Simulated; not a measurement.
La I, 57 electrons, occupied as [Xe] 5d1 6s2 (the NIST ground configuration).

Method: scalar-relativistic Kohn-Sham, MS2 meta-GGA, spin-polarised, spherical densities, finite nucleus; open shells are filled with parallel spins first (spin-orbit coupling, left out, can overturn this in heavy ions); meta-GGA in the generalised Kohn-Sham scheme; Fermi nuclear charge, rms radius 4.855 fm; computed with a radial shooting solver on a logarithmic mesh with Libxc functionals.

Energy parts (Ry):
total: -16985.4821
kinetic: 17966.2418
electron-nucleus: -41103.7051
Hartree: 6557.3679
exchange-correlation: -405.3866

Orbitals (lengths in bohr, moments of r in powers of bohr; <r^-3> diverges for s and p1/2; r(max) is where P^2 peaks; r(90%) holds 90 % of the orbital's charge):
| orbital | occ. | eigenvalue (Ry) | r(max) | r(90%) | <r> | <r^-3> |
|---|---|---|---|---|---|---|
| 1s down | 1 | -2850.705 | 0.01607 | 0.0452 | 0.02506 | - |
| 1s up | 1 | -2850.705 | 0.01607 | 0.0452 | 0.02506 | - |
| 2s up | 1 | -454.3502 | 0.09083 | 0.166 | 0.1074 | - |
| 2s down | 1 | -454.3487 | 0.09083 | 0.166 | 0.1074 | - |
| 2p up | 3 | -406.8226 | 0.07317 | 0.153 | 0.09425 | 7482 |
| 2p down | 3 | -406.8214 | 0.07317 | 0.153 | 0.09425 | 7482 |
| 3s down | 1 | -97.58227 | 0.2598 | 0.417 | 0.2845 | - |
| 3s up | 1 | -97.58226 | 0.2598 | 0.417 | 0.2845 | - |
| 3p up | 3 | -82.31500 | 0.2545 | 0.424 | 0.2829 | 1485 |
| 3p down | 3 | -82.31455 | 0.2545 | 0.424 | 0.2829 | 1485 |
| 3d up | 5 | -60.50857 | 0.2104 | 0.407 | 0.2600 | 203.5 |
| 3d down | 5 | -60.50701 | 0.2104 | 0.407 | 0.2600 | 203.5 |
| 4s up | 1 | -19.87387 | 0.6086 | 0.937 | 0.6536 | - |
| 4s down | 1 | -19.87019 | 0.6086 | 0.937 | 0.6536 | - |
| 4p up | 3 | -14.88982 | 0.6354 | 1.00 | 0.6923 | 313.5 |
| 4p down | 3 | -14.88624 | 0.6354 | 1.00 | 0.6923 | 313.5 |
| 4d up | 5 | -7.68975 | 0.6712 | 1.15 | 0.7672 | 35.41 |
| 4d down | 5 | -7.68521 | 0.6712 | 1.15 | 0.7670 | 35.41 |
| 5s up | 1 | -2.91169 | 1.417 | 2.25 | 1.569 | - |
| 5s down | 1 | -2.90130 | 1.416 | 2.24 | 1.565 | - |
| 5p up | 3 | -1.69685 | 1.591 | 2.63 | 1.808 | 44.05 |
| 5p down | 3 | -1.67191 | 1.583 | 2.61 | 1.796 | 44.86 |
| 6s up | 1 | -0.28071 | 3.826 | 6.43 | 4.418 | - |
| 6s down | 1 | -0.26015 | 4.002 | 6.70 | 4.606 | - |
| 5d up | 1 | -0.24840 | 2.234 | 4.73 | 2.969 | 2.296 |
| 5d down | 0 | -0.19628 | 2.232 | 5.06 | 3.093 | 2.248 |

The highest occupied level is 5d up at -3.380 eV. For comparison, the ionisation energy in NIST's Atomic Spectra Database is 5.577 eV (measured). In exact Kohn-Sham theory the highest level is minus the ionisation energy, but local and semilocal functionals leave it too shallow, through self-interaction and a potential that decays too fast; potentials with the right tail come closer. The electron density at the nucleus is 3.647e+05 e/bohr^3 (large components only). The spin density at the nucleus is 1.617 e/bohr^3 (1s 0.005, 2s -0.126, 3s -0.019, 4s 0.163, 5s -0.817, 6s 2.411). Summed over all electrons, <r^2> = 96.65 bohr^2, which gives a Langevin (diamagnetic) susceptibility term of -76.5 x 10^-6 cm^3/mol. The density falls to 0.001 e/bohr^3 at r = 5.53 bohr.

The run behind this took 0.52 s of wall time on one thread (processor not recorded).
